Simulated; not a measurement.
Excited configurations of Db+: one electron is placed in a higher orbital outside [Rn] 5f14 6d2 7s1. The ground configuration is [Rn] 5f14 6d2 7s2. Calculated with a radial shooting solver on a logarithmic mesh with Libxc functionals: Dirac Kohn-Sham, LDA (Slater exchange, Perdew-Wang correlation), spin-unpolarised, spherical densities, finite nucleus; open shells fill j = l - 1/2 first; Fermi nuclear charge, rms radius 5.96 fm (estimated from 0.836 A^(1/3) + 0.57 fm). Excitation = E - E(ground); binding = E(ion) - E, where the ion is the core of charge +2; n* = 2/sqrt(2 binding) in atomic units, and the quantum defect is n - n*.

outer orbital  excitation (eV)  binding (eV)  quantum defect  eigenvalue (eV)
6f5/2                   13.384         3.704           2.167           -2.529
7p1/2                    5.159        11.928           4.864           -8.906
7d3/2                   11.803         5.284           3.791           -3.867
7f5/2                   14.561         2.527           2.359           -1.884

The Delta-SCF ionisation energy is 17.087 eV (NIST Atomic Spectra Database: 14 eV, theoretical). Self-interaction in the functional shifts the binding energies and quantum defects, so they are the method's values and not measured ones. Spin polarisation and multiplet splitting are left out, so open shells lie too high by an amount that depends on their filling.

Beside tabulated values, note that spin-unpolarised runs miss the spin-polarisation part of the exchange energy of open shells.

Cost: 6 timed runs behind this needed 0.2 to 0.25 s of wall time each (median 0.23 s), on one thread (processor not recorded).
